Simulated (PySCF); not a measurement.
$^{31}$P chemical shifts

PySCF 2.14 calculation with geometry: GFN2-xTB and shielding tensors at PBE0/pcSseg-1 (GIAO); relativity neglected, one conformer, averaged over atoms made equivalent by symmetry, fast rotation or ring inversion, no solvent.

Shieldings were converted by a linear fit to measured shifts: $^{31}$P: δ = 270.09 − 0.828σ (rms 18.1 ppm, 64 shifts vs H3PO4, solution or neat liquid). A few per cent of atoms miss by over 2 rms, more outside the fitted compound classes.

(1) Give the $^{31}$P shifts of `FC(F)(F)c1ccccp1`.

(2) Match the shifts 218.8, 198.4, 143.5, 75.1, -105.4 ppm to `FC(F)(F)c1ccccp1`, `C#Cc1pcnn1CC=C`, `CC[P@TB20](C)(C)(C)C(F)(F)F`, `Cc1nn2ccccc2p1`, `FC(F)(F)c1ccpcc1`.

Answers

(1) 
| compound | environment | δ (ppm) |
| --- | --- | --- |
| FC(F)(F)c1ccccp1 | phosphorus bonded to 2 C, in a 6-membered ring | 198.4 |

(2) 218.8: FC(F)(F)c1ccpcc1 (phosphorus bonded to 2 C, in a 6-membered ring); 198.4: FC(F)(F)c1ccccp1 (phosphorus bonded to 2 C, in a 6-membered ring); 143.5: C#Cc1pcnn1CC=C (phosphorus bonded to 2 C, in a 5-membered ring); 75.1: Cc1nn2ccccc2p1 (phosphorus bonded to 2 C, in a 5-membered ring); -105.4: CC[P@TB20](C)(C)(C)C(F)(F)F (phosphorus bonded to 5 C).

Run times: 6 timed runs behind this (PBE0/pcSseg-1 NMR shielding; inputs of 14 to 24 atoms) took 24 s to 4.3 min of wall time each (median 37 s), on one thread of Arm Neoverse V1 or Arm Neoverse V2 (where recorded). Some hosts were shared with other jobs.
